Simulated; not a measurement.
Task: Isoelectronic series with 6 electrons, each ion in its NIST ground configuration. Calculated with a radial shooting solver on a logarithmic mesh with Libxc functionals: scalar-relativistic Kohn-Sham, r2SCAN, spin-polarised, spherical densities, finite nucleus; open shells are filled with parallel spins first (spin-orbit coupling, left out, can overturn this in heavy ions); meta-GGA in the generalised Kohn-Sham scheme; Fermi nuclear charge, rms radius of each element as measured or else 0.836 A^(1/3) + 0.57 fm. Total energies (hartree) and mean radii <r> (bohr) (* marks an orbital that is empty in some or all of the ions):

ion,configuration,E (hartree),2p down*,2p up,2s down
C,[He] 2s2 2p2,-37.83398,1.894,1.727,1.625
S10+,[He] 2s2 2p2,-336.07758,0.3848,0.3776,0.4341
Sc15+,[He] 2s2 2p2,-599.47324,0.2768,0.2731,0.3172
Fe20+,[He] 2s2 2p2,-940.36200,0.2160,0.2137,0.2494
Ga25+,[He] 2s2 2p2,-1360.16162,0.1769,0.1753,0.2050
Kr30+,[He] 2s2 2p2,-1860.66105,0.1495,0.1485,0.1736
Nb35+,[He] 2s2 2p2,-2444.05768,0.1294,0.1286,0.1501
Pd40+,[He] 2s2 2p2,-3113.00277,0.1138,0.1132,0.1319
Sb45+,[He] 2s2 2p2,-3870.67436,0.1015,0.1010,0.1173
Ba50+,[He] 2s2 2p2,-4720.8467,0.09139,0.09100,0.1053
Pm55+,[He] 2s2 2p2,-5668.0087,0.08302,0.08269,0.09519
Lu65+,[He] 2s2 2p2,-7875.5187,0.06985,0.06962,0.07910
Os70+,[He] 2s2 2p2,-9149.8990,0.06457,0.06438,0.07254
Tl75+,[He] 2s2 2p2,-10549.6627,0.05994,0.05977,0.06671
Rn80+,[He] 2s2 2p2,-12085.5583,0.05583,0.05569,0.06146
Pa85+,[He] 2s2 2p2,-13771.9200,0.05216,0.05204,0.05670
Cm90+,[He] 2s2 2p2,-15624.7125,0.04886,0.04876,0.05234
Md95+,[He] 2s2 2p2,-17665.4873,0.04588,0.04578,0.04831
Sg100+,[He] 2s2 2p2,-19920.7939,0.04316,0.04308,0.04454

Estimate the row of Dy60+ ([He] 2s2 2p2).

Result: E (hartree) -6717.4358; 2p down* 0.07593; 2p up 0.07566; 2s down 0.08657.

Cost: 20 timed runs behind this needed 0.1 to 0.15 s of wall time each (median 0.1 s), on one thread (processor not recorded).
